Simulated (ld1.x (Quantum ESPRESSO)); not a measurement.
LDA (PZ) TM dataset for Mo (Z = 42), fully relativistic all-electron reference.

Input for ld1.x (Quantum ESPRESSO) 7.5:

```
&input
   title='Mo', zed=42., rel=2, dft='PZ', iswitch=3,
   config='[Kr] 4d5 4f-2 5s1 5p0', rel_dist='average',
   nld=7, rlderiv=3.35, eminld=-5.0, emaxld=5.0, deld=0.02
 /
 &inputp
   pseudotype=2, tm=.true., lloc=2,
   nlcc=.false.,
   file_pseudopw='Mo.UPF', file_wfcaegen='ae.wfc', file_wfcncgen='nc.wfc', file_beta='beta', file_chi='chi'
 /
4
5S  1  0   1.00   0.00  3.10  3.10  0.0
4P  2  1   6.00   0.00  1.25  1.25  0.0
4F  4  3  -2.00   0.40  3.00  3.00  0.0
4D  3  2   5.00   0.00  2.05  2.05  0.0
 &test
   configts(1)='4p6 4d5 5s1 5p0'
 /
```

Command:

```bash
ld1.x < Mo.in > Mo.out
```

The program printed (shortened: banner, matrices, multipoles, cross overlaps and the repeated all-electron block are left out):

```
Program LD1 v.7.5
     --------------------------- All-electron run ----------------------------

     Mo
     dirac relativistic calculation

     atomic number is 42.00
     dft =PZ   lsd =0 sic =0 latt =0  beta=0.20 tr2=1.0E-14
     Exchange-correlation= PZ
                           (   1   1   0   0   0   0   0)
     mesh =1229 r(mesh) = 100.71859 a.u. xmin = -7.00 dx = 0.01250
     1 Ry =  13.60569312 eV, c = 137.03599908

     n l j   nl                  e(Ry)          e(Ha)          e(eV)
     Spin orbit split results
     1 0 0.5 1S 1( 2.00)     -1454.2208      -727.1104    -19785.6825
     2 0 0.5 2S 1( 2.00)      -205.3980      -102.6990     -2794.5823
     2 1 0.5 2P 1( 2.00)      -189.0887       -94.5443     -2572.6822
     2 1 1.5 2P 1( 4.00)      -181.2698       -90.6349     -2466.3007
     3 0 0.5 3S 1( 2.00)       -34.9223       -17.4612      -475.1423
     3 1 0.5 3P 1( 2.00)       -28.7122       -14.3561      -390.6488
     3 1 1.5 3P 1( 4.00)       -27.4235       -13.7117      -373.1156
     4 0 0.5 4S 1( 2.00)        -4.7327        -2.3664       -64.3920
     4 1 0.5 4P 1( 2.00)        -2.9621        -1.4811       -40.3018
     4 1 1.5 4P 1( 4.00)        -2.7763        -1.3882       -37.7740
     3 2 1.5 3D 1( 4.00)       -16.4011        -8.2006      -223.1484
     3 2 2.5 3D 1( 6.00)       -16.1569        -8.0784      -219.8255
     4 2 1.5 4D 1( 2.00)        -0.2984        -0.1492        -4.0605
     4 2 2.5 4D 1( 3.00)        -0.2834        -0.1417        -3.8553
     5 0 0.5 5S 1( 1.00)        -0.3182        -0.1591        -4.3293
     5 1 0.5 5P 1( 0.00)        -0.0910        -0.0455        -1.2377
     5 1 1.5 5P 1( 0.00)        -0.0832        -0.0416        -1.1321
     Averaged results
     1 0     1S 1( 2.00)     -1454.2208      -727.1104    -19785.6825
     2 0     2S 1( 2.00)      -205.3980      -102.6990     -2794.5823
     2 1     2P 1( 6.00)      -183.8761       -91.9380     -2501.7612
     3 0     3S 1( 2.00)       -34.9223       -17.4612      -475.1423
     3 1     3P 1( 6.00)       -27.8530       -13.9265      -378.9600
     4 0     4S 1( 2.00)        -4.7327        -2.3664       -64.3920
     4 1     4P 1( 6.00)        -2.8383        -1.4191       -38.6166
     3 2     3D 1(10.00)       -16.2546        -8.1273      -221.1546
     4 2     4D 1( 5.00)        -0.2894        -0.1447        -3.9374
     5 0     5S 1( 1.00)        -0.3182        -0.1591        -4.3293
     5 1     5P 1( 0.00)        -0.0858        -0.0429        -1.1673

     final scf error:  2.9E-15 reached in  25 iterations

     Etot =   -8089.999557 Ry,   -4044.999778 Ha, -110070.051331 eV

     Ekin =    8386.328776 Ry,    4193.164388 Ha,  114101.815760 eV
     Encl =  -19554.992561 Ry,   -9777.496280 Ha, -266059.227802 eV
     Eh   =    3317.506981 Ry,    1658.753490 Ha,   45136.981911 eV
     Exc  =    -238.842753 Ry,    -119.421376 Ha,   -3249.621201 eV

     normalization and overlap integrals

     s(1S/1S) =  1.000000  <r> =   0.0352  <r2> =    0.0017  r(max) =   0.0229
     s(2S/2S) =  1.000000  <r> =   0.1536  <r2> =    0.0279  r(max) =   0.1303
     s(2P/2P) =  1.000000  <r> =   0.1308  <r2> =    0.0210  r(max) =   0.1015
     s(2P/2P) =  1.000000  <r> =   0.1354  <r2> =    0.0224  r(max) =   0.1054
     s(3S/3S) =  1.000000  <r> =   0.4295  <r2> =    0.2115  r(max) =   0.3819
     s(3P/3P) =  1.000000  <r> =   0.4239  <r2> =    0.2094  r(max) =   0.3724
     s(3P/3P) =  1.000000  <r> =   0.4345  <r2> =    0.2198  r(max) =   0.3819
     s(4S/4S) =  1.000000  <r> =   1.1061  <r2> =    1.3894  r(max) =   0.9874
     s(4P/4P) =  1.000000  <r> =   1.2153  <r2> =    1.6983  r(max) =   1.0511
     s(4P/4P) =  1.000000  <r> =   1.2475  <r2> =    1.7901  r(max) =   1.0777
     s(3D/3D) =  1.000000  <r> =   0.4135  <r2> =    0.2059  r(max) =   0.3206
     s(3D/3D) =  1.000000  <r> =   0.4170  <r2> =    0.2092  r(max) =   0.3246
     s(4D/4D) =  1.000000  <r> =   1.9845  <r2> =    4.9814  r(max) =   1.3838
     s(4D/4D) =  1.000000  <r> =   2.0167  <r2> =    5.1559  r(max) =   1.4012
     s(5S/5S) =  1.000000  <r> =   3.5469  <r2> =   14.4768  r(max) =   2.9295
     s(5P/5P) =  1.000000  <r> =   5.0372  <r2> =   29.9263  r(max) =   3.9544
     s(5P/5P) =  1.000000  <r> =   5.2021  <r2> =   31.9277  r(max) =   4.0545

     ------------------------ End of All-electron run ------------------------

     --------------------- Generating NC pseudopotential ---------------------

      Generating local pot.: lloc=2, j= 1.50, matching radius rcloc =   2.0500

      Generating local pot.: lloc=2, j= 2.50, matching radius rcloc =   2.0500

     Fully relativistic calculation: |psi|^2

     Wfc 5S LC norm =  0.99996986 SC norm =  0.00002860 missing  0.00000154

     Wfc 4P LC norm =  0.99975581 SC norm =  0.00024418 missing  0.00000000

     Wfc 4P LC norm =  0.99976654 SC norm =  0.00023345 missing  0.00000001

      Wfc   5S  rcut= 3.118  Using Troullier-Martins method

      Wfc   4P  rcut= 1.237  Using Troullier-Martins method

      Wfc   4P  rcut= 1.237  Using Troullier-Martins method

      Wfc   4F  rcut= 2.966  Using Troullier-Martins method

      Wfc   4F  rcut= 2.966  Using Troullier-Martins method

     ------------------- End of pseudopotential generation -------------------

     Computing logarithmic derivative in   3.34043
     Computing logarithmic derivative in   3.34043
     Computing the partial wave expansion
     R is outside the sphere for l=    0 j= 0.50
     R is outside the sphere for l=    1 j= 0.50
     R is outside the sphere for l=    1 j= 1.50
       no projector for channel:   2
       no projector for channel:   2
     R is outside the sphere for l=    3 j= 2.50
     R is outside the sphere for l=    3 j= 3.50

     ---------------------- Testing the pseudopotential ----------------------

     Mo
     dirac relativistic calculation

     atomic number is 42.00   valence charge is 12.00
     dft =PZ   lsd =0 sic =0 latt =0  beta=0.20 tr2=1.0E-14
     mesh =1229 r(mesh) = 100.71859 xmin = -7.00 dx = 0.01250

     n l  j  nl             e AE (Ry)       e PS (Ry)    De AE-PS (Ry)
     2 1 0.5 4P   1( 2.00)       -2.96213       -2.96212       -0.00001
     2 1 1.5 4P   1( 4.00)       -2.77634       -2.77641        0.00007
     3 2 1.5 4D   1( 2.00)       -0.29844       -0.28932       -0.00912  !
     3 2 2.5 4D   1( 3.00)       -0.28336       -0.28932        0.00596  !
     1 0 0.5 5S   1( 1.00)       -0.31820       -0.31820        0.00000
     3 1 0.5 5P   1( 0.00)       -0.09097       -0.09008       -0.00088
     3 1 1.5 5P   1( 0.00)       -0.08321       -0.08260       -0.00060

     eps = 2.5E-15  iter = 14

     Etot =   -8089.999557 Ry,   -4044.999778 Ha, -110070.051331 eV
     Etotps =   -92.912718 Ry,     -46.456359 Ha,   -1264.141925 eV

     Ekin =      39.954512 Ry,      19.977256 Ha,     543.608827 eV
     Encl =    -203.115324 Ry,    -101.557662 Ha,   -2763.524768 eV
     Ehrt =      77.721844 Ry,      38.860922 Ha,    1057.459561 eV
     Ecxc =     -11.632915 Ry,      -5.816457 Ha,    -158.273871 eV
     Epseu=       4.159165 Ry,       2.079583 Ha,      56.588326 eV

     ---------------------- End of pseudopotential test ----------------------
```

Note: ghost state, extra bound levels that the all-electron valence spectrum of the same l lacks: s at -67.8 eV. A true bound ghost makes a file unfit for plane-wave use.

Generation and configuration tests took about 1.5 s on one core of a shared server CPU.
